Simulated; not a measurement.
System: H$_{5}$Si$_{2}$O, charge 0, doublet. H5Si2O (SMILES [O][SiH2][SiH3], doublet).
B3LYP-D3(BJ)/def2-TZVP minimum from the program:
```xyz
8

O      1.4026     0.3527     0.6222
Si     0.7565    -0.6103    -0.4727
Si    -1.3145     0.4465     0.2015
H      1.0333    -0.3537    -1.9083
H      0.7123    -2.0705    -0.2091
H     -1.2174     1.8895    -0.0862
H     -2.4006    -0.1651    -0.6106
H     -1.5363     0.1723     1.6333
```
Charge 0, spin multiplicity 2.

Wanted: atomisation energy (electronic, to ground-state atoms), in kcal/mol. UHF or UKS for unpaired electrons; spin-orbit terms are left out. CBS(X,Y): correlation extrapolated as X^-3, Hartree-Fock from the larger set. A bracket is a step between two methods taken in the basis named. Functionals run without relativity, which enters their misses. Double hybrids freeze cores in their MP2 part. '+ core + X2C': CCSD(T) terms for core correlation (cc-pwCVTZ, 1s frozen past Ne) and scalar relativity (cc-pVTZ-DK). For partners of very few electrons the exact lower level stands in for a higher one.

CCSD(T)/CBS(cc-pV(T+d)Z,cc-pV(Q+d)Z) + [CCSDT(Q) - CCSD(T)]/cc-pV(D+d)Z + core + X2C gives 554.0 kcal/mol.

Q: What does PBE/def2-TZVPD give here, and how do the other levels compare?

A: PBE gives 551.8 kcal/mol, 2.2 kcal/mol below it. Differences of the others: r2SCAN/def2-TZVPD 3.3; B3LYP/def2-TZVPD -3.9; PBE0/def2-TZVPD -11.4; wB97M-V/def2-TZVPD -1.3; B2PLYP/def2-TZVPD -11.1; CCSD(T)/CBS(cc-pV(T+d)Z,cc-pV(Q+d)Z) + core + X2C -1.2 kcal/mol. Nearer than PBE: wB97M-V/def2-TZVPD, CCSD(T)/CBS(cc-pV(T+d)Z,cc-pV(Q+d)Z) + core + X2C.
